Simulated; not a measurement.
Values are calculated unless marked as measured or tabulated.
Species: Pd. Configuration: [Ar] 3d10 4s2 4p4 4d10 4f2 (not the ground configuration). Level of theory: Dirac Kohn-Sham, LDA (Slater exchange, Perdew-Wang correlation), spin-unpolarised, spherical densities, point nucleus; open shells are shared between the two j in proportion to 2j + 1 (a radial shooting solver on a logarithmic mesh with Libxc functionals).

Unscreened Slater integrals over Kohn-Sham orbitals (eV). Large and small components are both included.

F0(4f7/2,4f7/2): 2.3008
F2(4f7/2,4f7/2): 1.2343
F4(4f7/2,4f7/2): 0.81137
F6(4f7/2,4f7/2): 0.59592
F0(4f7/2,4f5/2): 2.3009
F2(4f7/2,4f5/2): 1.2343
F4(4f7/2,4f5/2): 0.81137
G2(4f7/2,4f5/2): 1.2343
G4(4f7/2,4f5/2): 0.81137
G6(4f7/2,4f5/2): 0.59591
F0(4f7/2,4d5/2): 2.9501
F2(4f7/2,4d5/2): 0.13227
F4(4f7/2,4d5/2): 0.025130
G1(4f7/2,4d5/2): 0.023356
G3(4f7/2,4d5/2): 0.012934
G5(4f7/2,4d5/2): 0.0087352
F0(4f7/2,4d3/2): 2.9501
F2(4f7/2,4d3/2): 0.12944
G3(4f7/2,4d3/2): 0.012435
G5(4f7/2,4d3/2): 0.0083979
F0(4f5/2,4f5/2): 2.3009
F2(4f5/2,4f5/2): 1.2343
F4(4f5/2,4f5/2): 0.81137
F0(4f5/2,4d5/2): 2.9502
F2(4f5/2,4d5/2): 0.13231
F4(4f5/2,4d5/2): 0.025147
G1(4f5/2,4d5/2): 0.023383
G3(4f5/2,4d5/2): 0.012948
G5(4f5/2,4d5/2): 0.0087445
F0(4f5/2,4d3/2): 2.9503
F2(4f5/2,4d3/2): 0.12948
G1(4f5/2,4d3/2): 0.022489
G3(4f5/2,4d3/2): 0.012453
F0(4d5/2,4d5/2): 18.375
F2(4d5/2,4d5/2): 9.1278
F4(4d5/2,4d5/2): 5.9600
F0(4d5/2,4d3/2): 18.481
F2(4d5/2,4d3/2): 9.1803
G2(4d5/2,4d3/2): 9.1757
G4(4d5/2,4d3/2): 5.9926
F0(4d3/2,4d3/2): 18.588
F2(4d3/2,4d3/2): 9.2353

Time and hardware: the calculation behind this needed 0.14 s of wall time on one thread of Intel Xeon Platinum 8375C. The host was shared, so the time is rough.
